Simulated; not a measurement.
Values are calculated unless marked as measured or tabulated.
Fractional charge and spin in the 6s shell of neptunium: the spin-up occupation runs from 0 to 1 and the spin-down occupation from 0 to 1; the fullest corner is Np2+, [Xe] 4f14 5d10 5f(up 2.5, down 2.5) 6p6 6s(up 1, down 1). Level of theory: scalar-relativistic Kohn-Sham, SCAN, spin-polarised, spherical densities, finite nucleus; meta-GGA in the generalised Kohn-Sham scheme; Fermi nuclear charge, rms radius of each element as measured or else 0.836 A^(1/3) + 0.57 fm (a radial shooting solver on a logarithmic mesh with Libxc functionals). Energy (eV) minus the two flat planes that join the four corners (they meet along the diagonal where the two added fractions sum to one electron); zero is where a piecewise linear energy would lie.

down \ up,0,0.5,1
0,0.000,-1.703,0.000
0.5,-1.703,0.027,-1.617
1,0.000,-1.617,0.000

Corners above the fullest one (they belong to Np3+ and the next ion): (up 1, down 0) 66.819 eV, (up 0, down 1) 66.819 eV, (up 0, down 0) 147.05 eV. With half an added electron in each spin the energy lies 0.027 eV from the planes, and with half an added electron in spin up alone -1.703 eV. The planes are only a guide here: the flat-plane condition holds for ground states with one frontier orbital, while this shell lies below other occupied shells, so the corners above the fullest one are inner-hole states and not the ground states of those ions.

Run times: 6 timed runs behind this took 0.38 to 0.41 s of wall time each (median 0.39 s), on one thread (processor not recorded).
